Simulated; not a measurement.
Removal energies from the neptunium ion Np10+, [Hg] 5f1 6p2, by Delta-SCF beside the eigenvalue of the level emptied. Calculated with a radial shooting solver on a logarithmic mesh with Libxc functionals: non-relativistic Kohn-Sham, PBE, spin-polarised, spherical densities, point nucleus. Open shells are filled with parallel spins first.

| removed from | final configuration | Delta-SCF (eV) | -eigenvalue (eV) |
|---|---|---|---|
| 6p | [Hg] 5f1 6p1 | 148.88 | 141.89 |
| 5f | [Hg] 6p2 | 156.61 | 146.42 |
| 6s | [Xe] 4f14 5d10 5f1 6s1 6p2 | 164.26 | 157.00 |
| 5d | [Xe] 4f14 5d9 5f1 6s2 6p2 | 263.24 | 251.32 |

Time and hardware: 5 timed runs behind this took 0.25 to 0.27 s of wall time each (median 0.26 s), on one thread (processor not recorded).
